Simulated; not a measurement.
Reactions of `[SiH3]CC[SeH]`.

Isolated molecules relaxed with PBE0-D4/def2-TZVP; ΔE leaves out vibrations. CBS: MP2 limit from def2 TZ/QZ plus the TZ coupled-cluster correction, frozen cores. This one scheme is used for every species. DFT in def2-TZVPP. Elements past krypton have def2 core potentials. For Sb, Se outer-core shells are correlated without core-valence functions, which leaves a few kJ/mol of doubt a bond. Scalar relativity is left out up to krypton. Each species was taken in one conformer, which may not be the lowest.

```
                                                             reaction  CCSD(T)/CBS(def2) (kJ/mol)
`[SiH3]CC[SeH]` + `O[Si](O)(F)Cl` → `O[Si](F)(Cl)O[SiH3]` + `CC[SeH]`                           ?
                        `[SiH3]CC[SeH]` + NH₃ → `NC[SeH]` + `C[SiH3]`                          36
                    `[SiH3]CC[SeH]` + `C#C` → `C#C[SeH]` + `CC[SiH3]`                           ?
                          `[SiH3]CC[SeH]` + H₂ → `C[SeH]` + `C[SiH3]`                         -65
          `[SiH3]CC[SeH]` + `[SbH3]` → `[SiH3][CH2][SbH2]` + `C[SeH]`                         -32
     `[SiH3]CC[SeH]` + `N[SiH](O)S` → `N[Si](O)(S)[SeH]` + `CC[SiH3]`                        -114
```

Question: Fill in the missing values. (An estimate is asked.)

Answer: The calculation gave: `[SiH3]CC[SeH]` + `O[Si](O)(F)Cl` → `O[Si](F)(Cl)O[SiH3]` + `CC[SeH]`: -112.2 kJ/mol; `[SiH3]CC[SeH]` + `C#C` → `C#C[SeH]` + `CC[SiH3]`: +2.3 kJ/mol.

Largest T1 diagnostic: 0.014, for `[SbH3]`.

Wall times of runs on species here (2 to 12 atoms): PBE0-D4/def2-TZVPP single point (16 runs), 0.05 to 4.5 s each on 2 to 4 threads, plus one NVIDIA H100 GPU for one of the runs; PBE0-D4/def2-TZVP vibrational analysis (13 runs), 0.15 s to 3.2 min each on 2 to 4 threads. They ran on various AMD EPYC, Arm Neoverse and Intel Xeon processors (where recorded). Some hosts and some GPUs were shared with other jobs. The program was a development build.
